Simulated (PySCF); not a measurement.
# Quadrupole couplings in `N#[N]->[Os+2]1234(<-[C-]#[O+])(<-[C-]#[O+])<-[cH]5[cH]->1[cH]->2[cH-]->3[cH]->45`, [C7H5N2O2Os]+

Cartesian coordinates in Å; atom numbers follow the order of the lines, from 1:
```xyz
17

Os   -0.0176    0.0391   -0.6251
C     0.7443   -1.0782    1.1899
C    -0.6856   -1.0699    1.2563
C    -1.1394    0.2708    1.3345
C     0.0239    1.1240    1.3109
C     1.1760    0.2878    1.2419
H     1.3852   -1.9588    1.1714
H    -1.3266   -1.9525    1.2303
H    -2.1755    0.5960    1.4238
H     0.0276    2.2106    1.3960
H     2.2103    0.6337    1.2352
C     1.5425    0.2335   -1.7307
O     2.5076    0.3717   -2.3120
C    -0.9032    1.4536   -1.5851
O    -1.4268    2.3324   -2.0763
N    -0.7716   -1.3511   -1.8808
N    -1.1996   -2.1433   -2.5199
```

Total charge +1.

Calculated values (PySCF 2.14 with density-fitted X2C routines): field gradients with picture change, PBE0/pcSseg-1 (x2c-TZVPall-2c with s functions decontracted on Os), 2c X2C, spin–orbit coupling included (SNSO), isolated molecule, finite nuclei, structure from PBE0-D3(BJ)/def2-SVP.

Quadrupole moments (barn): 17O -0.02558, 14N 0.02044.

(1) Give Vzz, the asymmetry η and eQq/h.

(2) What do the heavy atoms' gradients become without picture change?

Answers

(1) 
| nucleus | atoms | Vzz (au) | η | eQq/h (MHz) |
| --- | --- | --- | --- | --- |
| 17O | O13/O15 | -0.266 | 0.56 | 1.60 |
| 14N | N16 | -0.624 | 0.00 | -3.00 |
| 14N | N17 | -0.999 | 0.10 | -4.80 |

(2) 
```
atoms  with picture change  without
  Os1                3.281    3.108
```

Vzz in au. Without picture change the untransformed operator acts on decoupled orbitals, whose amplitude near the nucleus is too large, though p and d parts of opposite sign can make the total fall.

Timing: the PySCF run behind this (17 atoms in its input) took 21 min of wall time on one thread of Arm Neoverse V1, with a peak memory of 2.7 GiB. The host was shared with other jobs, which can slow a run.
